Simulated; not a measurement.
Program: an electronic-structure code. Geometries: PBE0-D4/def2-TZVP. ΔE: electronic, gas phase. CCSD(T)/CBS adds triple-zeta CCSD(T) − MP2 to the extrapolated MP2 energy (def2 sets, frozen cores). This one scheme is used for every species. DFT in def2-TZVPP. Each species was taken in one conformer, which may not be the lowest.

`C=NB(F)Cl` + `N#C[SiH2]Cl` → `N#CB(F)Cl` + `C=N[SiH2]Cl`  (redistribution)

`C=NB(F)Cl`:

```xyz
7

C     0.501    0.788    0.938
N     0.051    0.364   -0.141
B    -0.371   -0.684   -0.942
F     0.454   -1.251   -1.811
Cl   -2.053   -1.204   -0.915
H     0.656    1.859    1.097
H     0.762    0.127    1.773
```

`N#C[SiH2]Cl`:

Cartesian coordinates in Å:
```
N -2.259 0.721 -0.607
C -1.194 0.407 -0.301
Si 0.512 -0.073 0.211
Cl 1.054 -1.727 -0.843
H 0.478 -0.380 1.653
H 1.410 1.051 -0.113
```

`N#CB(F)Cl`:

Cartesian coordinates in Å:
```
N -1.347 -0.565 -1.570
C -0.653 -0.223 -0.719
B 0.291 0.215 0.415
F 0.019 1.303 1.086
Cl 1.690 -0.729 0.788
```

`C=N[SiH2]Cl`:

Cartesian coordinates in Å:
```
C 0.548 1.390 -0.343
N -0.437 0.619 -0.460
Si -0.604 -0.985 0.146
Cl 1.062 -1.641 1.176
H 1.474 1.124 0.188
H 0.516 2.392 -0.783
H -1.749 -1.007 1.080
H -0.809 -1.892 -1.003
```

| species | PBE0 energy (Eh) |
| --- | --- |
| `C=NB(F)Cl` | -678.77117 |
| `N#C[SiH2]Cl` | -843.45987 |
| `N#CB(F)Cl` | -677.54882 |
| `C=N[SiH2]Cl` | -844.67182 |

Work out ΔE.

ΔE = (-677.54882) + (-844.67182) − (-678.77117) − (-843.45987) = 0.01040 Eh = +27.3 kJ/mol. CCSD(T)/CBS gives +22.4 kJ/mol.

Largest T1 diagnostic among the species: 0.014.

At CCSD(T), def2-SVP lies +7.2 kJ/mol from the extrapolated value and def2-TZVPP −0.9 kJ/mol. In def2-TZVPP, CCSD(T) changes the Hartree–Fock value by −3.3 kJ/mol (the triples alone add −1.3 kJ/mol) and MP2 changes it by −4.3 kJ/mol. Leaving LDA and LC-ωPBE aside and taking each functional with its dispersion term where it has one, the values, not all of them listed here, spread over 6.1 kJ/mol, from B97M-V to CAM-B3LYP-D4.

Wall times of runs on species here (5 to 8 atoms): PBE0-D4/def2-TZVPP single point (4 runs), 1.9 to 3.5 s each; LC-wPBE/def2-TZVPP single point (3 runs), 1.8 to 3 s each; CAM-B3LYP-D4/def2-TZVPP single point (4 runs), 2.3 to 3.8 s each; B97M-V/def2-TZVPP single point (4 runs), 4.6 to 12 s each; PBE0-D4/def2-TZVP relaxation (4 runs), 15 to 42 s each; PBE0-D4/def2-TZVP vibrational analysis (4 runs), 48 s to 2 min each. They ran on 2 threads of various AMD EPYC and Arm Neoverse processors (where recorded). Some hosts were shared with other jobs. The program was a development build.
